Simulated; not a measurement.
Reactions of CH4Cl2Si, SMILES `C[SiH](Cl)Cl`.

Computed with an electronic-structure code on PBE0-D4/def2-TZVP structures; ΔE is electronic, products minus reactants. CCSD(T)/CBS is the MP2 limit (def2-TZVPP, def2-QZVPP) plus CCSD(T) − MP2 in def2-TZVPP, frozen cores. This one scheme is used for every species. Double bonds are as drawn, so ΔE can hold a change between cis and trans. Elements past krypton have def2 core potentials. For Br, Ge, I, In, Sn outer-core shells are correlated without core-valence functions, which leaves a few kJ/mol of doubt a bond. Scalar relativity is left out up to krypton. One conformer a species, not always the lowest.

**Question.** Order these by ΔE at CCSD(T)/CBS, lowest first. (Best estimate.)
A. `C[SiH](Cl)Cl` + `[OH][In]([Cl])[Cl]` → `C[SiH](O)Cl` + `[Cl][In]([Cl])[Cl]`
B. `C[SiH](Cl)Cl` + H–F → `C[SiH](F)Cl` + HCl
C. `C[SiH](Cl)Cl` + `C[O][Sn]([O]C)([O]C)[O]C` → `C[Si](C)(Cl)Cl` + `C[O][Sn]([OH])([O]C)[O]C`
D. `C[SiH](Cl)Cl` + `BC(O)[SiH3]` → dichlorosilane + `BC([SiH3])OC`
E. `C[SiH](Cl)Cl` + `[NH2][Zn][Br]` → `C[Si](N)(Cl)Cl` + `[ZnH][Br]`
F. `C[SiH](Cl)Cl` + `[NH2][GeH2][Cl]` → `[Cl][GeH2][NH][SiH](Cl)Cl` + CH₄
G. `C[SiH](Cl)Cl` + `C/C=C/I` → `C/C=C(\C)I` + dichlorosilane
H. `C[SiH](Cl)Cl` + `CS[Si]S` → `C[Si](S)(Cl)Cl` + `CS[SiH]`

**Answer.** C (-1.21 eV), A (-0.86 eV), F (-0.70 eV), E (-0.57 eV), B (-0.43 eV), H (+0.36 eV), G (+0.46 eV), D (+1.03 eV).

Largest T1 diagnostic: 0.016, for `CS[SiH]`.

Wall-clock times of runs on species here (2 to 21 atoms): PBE0-D4/def2-TZVPP single point (24 runs), 0.15 to 5.5 s each on 2 to 4 threads, plus one NVIDIA H100 GPU for 3 of the runs; PBE0-D4/def2-TZVP vibrational analysis (18 runs), 1.2 s to 3.4 min each on 2 to 4 threads. They ran on various AMD EPYC and Arm Neoverse processors (where recorded). Some hosts and some GPUs were shared with other jobs. The program was a development build.
